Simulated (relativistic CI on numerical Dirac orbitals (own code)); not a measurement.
Method of calculation: Dirac-Coulomb-Breit CI, separate exchange-only KLI orbitals for each configuration, model QED, unscaled Slater integrals (own radial code, finite nucleus).

Configuration list (outside the closed core 1s2): 2s²2p², 2s2p³, 2p⁴, 2s²2p3s, 2s²2p3p, 2p³3s, 2s²2p3d, 2p³3p, 2p³3d, 2s2p²3s, 2s2p²3p, 2s2p²3d, 2s²2p4s, 2s²2p4p, 2s²2p4d, 2s²2p4f, 2s²3s², 2s²3s3p, 2s²3s3d, 2s²2p5s, 2s²3p², 2s²2p5p, 2s²2p5d, 2s²2p5f, 2s²2p5g, 2s²3p3d, 2s2p²4s, 2s2p²4p, 2s2p3s², 2s²3d², 2s2p²4d, 2s2p²4f, 2s2p3s3p, 2s2p3s3d, 2s2p3p², 2s2p3p3d. Levels of other configurations are missing.

At this charge energies of transitions that change n are usually good to better than 1 %, and those within a shell (Δn = 0) to a few per cent.

Outline of the computed level scheme of Cm XCI. Lowest level of each configuration: 2s²2p² ³P0 at 0.0 eV; 2s2p³ ³P°2 at 5417.5 eV; 2p⁴ ³P2 at 11019.5 eV; 2s²2p3s ³P°0 at 19783.9 eV; 2s²2p3p ³D1 at 19917.9 eV; 2s2p²3s ⁵P1 at 20234.7 eV; 2s2p²3p ³P°1 at 20383.7 eV; 2s²2p3d ³F°2 at 21499.3 eV; 2s2p²3d ³D1 at 21954.1 eV.

Some strong electric-dipole decays among the lowest 45 levels: 2s²2p3d ³D°1 → 2s²2p² ³P0 (6.3e+15 s⁻¹); 2s2p²3d ³D3 → 2s2p³ ³P°2 (4.5e+15 s⁻¹); 2s²2p3d ³F°3 → 2s²2p² ¹D2 (4.5e+15 s⁻¹); 2s2p²3d ³D2 → 2s2p³ ¹P°1 (4.1e+15 s⁻¹); 2s²2p3d ³P°2 → 2s²2p² ³P1 (2.5e+15 s⁻¹); 2s2p²3p ³P°1 → 2s²2p² ³P0 (1.7e+15 s⁻¹); 2s2p²3p ³P°2 → 2s²2p² ³P1 (1.6e+15 s⁻¹); 2s2p²3p ³D°1 → 2s²2p² ³P0 (1.3e+15 s⁻¹).

LS names give the leading component of a level, which can be under half, so a name can repeat, a term be missing and a line seem to break the LS rules.

Timing: the run behind this took 5 s of wall time on one thread (processor not recorded).
